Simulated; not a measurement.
Neutral fermium inside a hard spherical wall (all orbitals vanish at R), configuration held at [Rn] 5f12 7s2 and not refilled when levels cross. Method: scalar-relativistic Kohn-Sham, PBEsol, spin-unpolarised, spherical densities, point nucleus; computed with a radial shooting solver on a logarithmic mesh with Libxc functionals. Eigenvalues in eV, with the zero of energy where the potential of the charges vanishes at infinity; a dash marks a level that is unbound or too diffuse for the functional's potential to be trusted. A positive occupied level is held by the wall or, in an anion where self-interaction has pushed it up, behind a barrier. The pressure on the wall is -dE/dV.

| R (bohr) | E (hartree) | kinetic (hartree) | e(6s) | e(6p) | e(5f) | e(7s) | e(7p, empty) | e(6d, empty) | pressure (GPa) |
|---|---|---|---|---|---|---|---|---|---|
| free | -34725.5826 | 42674.329 | -60.159 | -24.963 | -4.996 | -4.076 | -0.795 | -0.510 | 0 |
| 15 | -34725.5826 | 42674.329 | -60.158 | -24.962 | -4.994 | -4.075 | -0.767 | -0.501 | < 0.0001 |
| 12 | -34725.5824 | 42674.332 | -60.140 | -24.944 | -4.977 | -4.062 | -0.658 | -0.461 | 0.00325 |
| 8 | -34725.5713 | 42674.423 | -59.684 | -24.494 | -4.528 | -3.643 | 0.533 | 0.111 | 0.410 |
| 6 | -34725.5001 | 42674.824 | -58.350 | -23.208 | -3.212 | -1.966 | 4.010 | 1.743 | 5.41 |
| 5 | -34725.3489 | 42675.542 | -56.733 | -21.699 | -1.591 | 0.797 | 9.110 | 3.899 | 23.7 |
| 4 | -34724.8265 | 42677.911 | -53.177 | -18.429 | 2.112 | 8.539 | 22.012 | 8.984 | 142 |
| 3.5 | -34724.0806 | 42681.265 | -49.494 | -14.914 | 6.120 | 17.849 | 36.185 | 14.503 | 420 |
| 2 | -34701.5735 | 42768.618 | 3.537 | 49.397 | 63.398 | 188.79 | 250.32 | 107.13 | 32800 |
| 1.5 | -34636.9714 | 42993.376 | 116.30 | 195.47 | 155.27 | 515.86 | 623.74 | 293.78 | 271000 |

Run times: 10 timed runs behind this took 0.19 to 0.24 s of wall time each (median 0.22 s), on one thread (processor not recorded).
